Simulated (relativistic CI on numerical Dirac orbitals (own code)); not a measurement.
# Forbidden lines of Pa IX

These numbers are calculated, not measured: Dirac-Coulomb-Breit CI, KLI orbitals optimised for each configuration, model QED (radiative potential, 1s self-energy scaled to tabulated hydrogen-like ionisation energies), unscaled Slater integrals (own radial code, finite nucleus).

Configurations in the expansion (outside the closed core [Xe] 4f14 5d10): 6s2 6p3, 6s2 6p2 5f, 6s 6p4, 6s2 6p2 6d, 6p5, 6s2 6p 5f 6d, 6s 6p3 6d, 6s2 6p2 6f, 6s2 6p2 7s, 6s 6p3 5f, 6s2 6p 5f 7s, 6s 6p2 5f2, 6s2 6p2 6g, 6s2 6p 5f2, 6s2 5f3, 6s2 5f2 6d, 6s 6p 5f2 6d, 6s2 5f2 6f, 6s2 5f2 7s. Double excitations out of closed p, d and f shells are left out; levels of such configurations are missing from the list, as are those of other unlisted configurations, and high levels can miss mixing partners.

```csv
λ vac (Å),Lower,Upper,Type,A (s⁻¹),log gf
506.59,6s2 6p3 2P°_3/2 [1],6s2 6p2 5f 4D°_3/2 [19],E2,1.65e+04,-5.59
508.53,6s2 6p3 2P°_3/2 [1],6s2 6p2 5f 4D°_1/2 [18],E2,3.29e+04,-5.59
522.45,6s2 6p3 2P°_3/2 [1],6s2 6p2 5f 2F°_7/2 [16],E2,2.26e+03,-6.13
528.62,6s2 6p3 2P°_3/2 [1],6s2 6p2 5f 2F°_5/2 [15],E2,2.05e+04,-5.29
553.37,6s2 6p3 2P°_3/2 [1],6s2 6p2 5f 4D°_7/2 [10],E2,5.88e+03,-5.67
566.94,6s2 6p3 2P°_3/2 [1],6s2 6p3 2P°_3/2 [9],E2,7.26e+03,-5.85
574.86,6s2 6p3 2P°_3/2 [1],6s2 6p2 5f 4G°_5/2 [8],E2,6.33e+03,-5.73
830.81,6s2 6p3 4S°_3/2 [2],6s2 6p2 5f 4D°_3/2 [19],M1,4.40e+03,-5.74
951.88,6s2 6p3 4S°_3/2 [2],6s2 6p2 5f 4F°_3/2 [12],M1,5.09e+03,-5.56
955.13,6s2 6p3 2P°_3/2 [1],6s2 6p3 2P°_1/2 [5],M1,8.20e+03,-5.65
1006.5,6s2 6p3 4S°_3/2 [2],6s2 6p3 2P°_3/2 [9],M1,6.66e+03,-5.39
1087.7,6s2 6p3 2D°_5/2 [3],6s2 6p3 2P°_3/2 [9],M1,3.94e+03,-5.55
1221.5,6s2 6p2 5f 4G°_5/2 [4],6s2 6p2 5f 4F°_3/2 [12],M1,4.00e+03,-5.45
1282.2,6s2 6p2 5f 2F°_7/2 [6],6s2 6p2 5f 2D°_5/2 [14],M1,3.41e+03,-5.30
1298.2,6s2 6p3 2P°_3/2 [1],6s2 6p3 4S°_3/2 [2],M1,9.12e+03,-5.04
1299.8,6s2 6p2 5f 2F°_7/2 [6],6s2 6p2 5f 2G°_9/2 [13],M1,2.65e+03,-5.17
1356.1,6s2 6p2 5f 4G°_5/2 [4],6s2 6p2 5f 4G°_5/2 [8],M1,4.57e+03,-5.12
1359.4,6s2 6p2 5f 2F°_7/2 [6],6s2 6p2 5f 4G°_9/2 [11],M1,3.13e+03,-5.06
1364.8,6s2 6p2 5f 2F°_7/2 [6],6s2 6p2 5f 4D°_7/2 [10],M1,4.09e+03,-5.04
1389.6,6s2 6p2 5f 4G°_5/2 [4],6s2 6p2 5f 2G°_7/2 [7],M1,2.15e+03,-5.30
```

Terms are leading LS components. Brackets give the number of a level in order of energy, since labels repeat. The list gives strong lines, with weight on those to low levels, among the lowest 200 of 2367 levels, so that lines to higher ones, which can be the strongest, are missing. Levels whose partners in the same complex of configurations lie outside the list can be far off, and so can their lines. Rates are taken at the computed energies, electric ones in the length gauge.

At this charge configurations can still be misplaced by up to about 7 % of their energy. Levels and lines within the n = 5 or 6 shells can be off by up to 10 % or somewhat more, and those that change n by about 2 %, since core polarisation is missing. Levels that differ in their count of f electrons can be misplaced by several ten thousand cm⁻¹, since the correlation energy of f electrons is missing or only estimated; rates across such gaps can be off by orders of magnitude.

LS names give the leading component of a level, which can be under half, so a name can repeat, a term be missing and a line seem to break the LS rules.

Timing: the calculation behind this needed 3.7 s (wall time) on one thread of Intel Xeon Platinum 8375C (Ice Lake). The host was shared with other jobs.
